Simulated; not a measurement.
The numbers below are computed, except where a source is named.
W V, 70 electrons, occupied as [Xe] 4f14 5d1.75 5f0.25 (fractional occupations, a model configuration). Code: a radial shooting solver on a logarithmic mesh with Libxc functionals. Model: Dirac Kohn-Sham, RPBE, spin-unpolarised, spherical densities, finite nucleus; open shells fill j = l - 1/2 first; Fermi nuclear charge, rms radius 5.3658 fm.

Normalised radial functions P(r) = r R(r) (large component), r in bohr:

r          4f7/2
0.00371   0.0000
0.004319  0.0000
0.005069  0.0000
0.005901  0.0000
0.00687   0.0000
0.007997  0.0000
0.009385  0.0001
0.01093   0.0001
0.01272   0.0002
0.01481   0.0003
0.01738   0.0006
0.02023   0.0010
0.02355   0.0018
0.02742   0.0030
0.03217   0.0053
0.03745   0.0088
0.0436    0.0146
0.05117   0.0243
0.05957   0.0390
0.06935   0.0613
0.08073   0.0945
0.09474   0.1453
0.1103    0.2129
0.1284    0.3033
0.1495    0.4188
0.1754    0.5665
0.2042    0.7262
0.2377    0.8939
0.279     1.0616
0.3248    1.1926
0.3781    1.2767
0.4402    1.3004
0.5165    1.2564
0.6013    1.1565
0.7       1.0146
0.815     0.8488
0.9564    0.6678
1.113     0.5043
1.296     0.3598
1.509     0.2406
1.771     0.1453
2.061     0.0824
2.4       0.0424
2.816     0.0186
3.278     0.0074
3.817     0.0025
4.443     0.0007
5.214     0.0001
6.07      0.0000
7.067     0.0000
8.227     0.0000
9.654     0.0000
11.24     0.0000

4f7/2: eigenvalue -76.903 eV, 0 radial nodes, <r> = 0.609 bohr, 90 % of the charge inside 1.01 bohr.

Run time: the calculation behind this took 0.25 s on one thread (processor not recorded).
